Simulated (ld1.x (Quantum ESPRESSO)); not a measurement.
## How hard is this tantalum (Ta) RRKJ potential?

Ta, norm-conserving RRKJ (Kleinman–Bylander form), made with ld1.x (Quantum ESPRESSO) 7.5 (PBE, fully relativistic). Core [Kr] 4d10 4f14, reference 5s2 5p6 5d3 6s1 6p0 (charge +1). Waves: 5s (bound): rc 1.65 bohr; 5p (bound): rc 2.25 bohr; 5d (bound): rc 1.95 bohr. Local part: all-electron potential smoothed inside 1.45 bohr (lloc = -1). Core correction: a·sin(br)/r model core, default radius (core density twice the valence density). rho0 = 0.02.

Open shells are filled in proportion to 2j + 1 (rel_dist='average').

Occupied shells without a wave of their own: 6s. They enter only through the test configuration that unscreens the potential, and ld1.x also counts them in the model core charge.

The pseudo-atom Hamiltonian at the reference potential is diagonalised in spherical Bessel functions j_l(qr) that vanish at 20 bohr, with q² up to the cutoff. All-electron valence levels (Ry): 5s -5.8821, 6s -0.8539, 5p1/2 -3.8879, 6p1/2 -0.5241, 5p3/2 -3.2454, 6p3/2 -0.4718, 5d3/2 -0.7991, 5d5/2 -0.7521.

**Question.** How do the lowest levels (Ry) of each channel move with the cutoff, and are there ghosts?

**Answer.**

```csv
cutoff (Ry),s #1,s #2,p1/2 #1,p1/2 #2,p1/2 #3,p3/2 #1,p3/2 #2,d3/2 #1,d5/2 #1,d5/2 #2,f #1,f #2,Σ f·Δε (mRy)
8,-5.4532,-0.8383,-3.1875,-0.4438,-0.1357,-2.8426,-0.4221,-0.5577,-0.5473,-0.1378,-0.0657,0.0244,4559.1
15,-5.5132,-0.8495,-3.8297,-0.5154,-0.1531,-3.2250,-0.4711,-0.7378,-0.7056,-0.1565,-0.0659,0.0238,1112.8
21,-5.6850,-0.8573,-3.8822,-0.5259,-0.1557,-3.2441,-0.4766,-0.7910,-0.7468,-0.1609,-0.0659,0.0237,441.9
35,-5.8590,-0.8699,-3.8878,-0.5292,-0.1566,-3.2453,-0.4787,-0.7983,-0.7512,-0.1615,-0.0660,0.0236,48.5
45,-5.8801,-0.8712,-3.8878,-0.5294,-0.1567,-3.2453,-0.4790,-0.7985,-0.7514,-0.1615,-0.0660,0.0236,4.5
60,-5.8821,-0.8713,-3.8878,-0.5295,-0.1567,-3.2453,-0.4791,-0.7985,-0.7515,-0.1615,-0.0660,0.0236,0.2
400,-5.8822,-0.8714,-3.8878,-0.5296,-0.1567,-3.2453,-0.4791,-0.7985,-0.7515,-0.1615,-0.0660,0.0236,0.0
```

Result: no extra level below or beside the all-electron valence levels (s, p1/2, p3/2, d3/2, d5/2, f tested); 10 mRy is reached at 45 Ry and 1 mRy at 50 Ry.

ld1.x takes every shell without a wave as core, so the model core holds the 6s electrons as well and exchange and correlation see them twice. This cancels in the reference configuration, but the file is broken for other ones, and its errors say nothing about a proper core correction. Its largest configuration-test error is -675 meV.

Timing: the run behind this took 4.9 s of wall time on one thread (processor not recorded).
